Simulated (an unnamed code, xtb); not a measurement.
One start relaxed at several levels (xtb for GFN2-xTB, else the unnamed code in def2-TZVP; the unnamed code runs restricted): Al2(mu-H)2Cl4 (intended: bonds 1 Al–Al, 4 Al–Cl, 4 Al–H), every atom displaced at random, sigma 0.20 A.

```xyz
8

Al     0.0185     0.3304    -0.9533
Al     0.2721    -0.7868     0.9152
H     -0.9150     0.0957     0.4655
Cl     0.3838     3.1271    -0.3860
Cl    -0.5326     0.4193    -2.6194
H      0.9727    -0.1676    -0.2889
Cl     0.4888    -0.4364     2.7615
Cl    -0.6883    -2.5816     0.1053
```
Charge 0, spin multiplicity 1.

Bonds are judged by distance (1.2 times the sum of covalent radii, 1.32 for bridging hydrogen, 1.5 where pieces are held stiffly; atoms across a flat four-ring of two O, N, S or halogen bridges, and doubly bridged s-block atoms, are not joined).

| level | first stationary point | lowering from it (kcal/mol) | final structure | point group | Al–Al bonds (Å) | Al–Cl bonds (Å) | Al–H bonds (Å) | lowest mode (cm⁻¹) | rough cost (core-s, shared machine) |
|---|---|---|---|---|---|---|---|---|---|
| GFN2-xTB | minimum | 0.0 | same bonds | D2h | 2.665 | 2.008 | 1.785 | 28 | - |
| PBE | minimum | 0.0 | same bonds | D2h | 2.576 | 2.090 | 1.744 | 39 | 300 |
| B3LYP (VWN5) | minimum | 0.0 | same bonds | D2h | 2.574 | 2.085 | 1.727 | 44 | 700 |

GFN2-xTB: Another start of this set ends 7.93 kcal/mol lower at this level (bonds 1 Al–Al, 5 Al–Cl, 3 Al–H; C1).
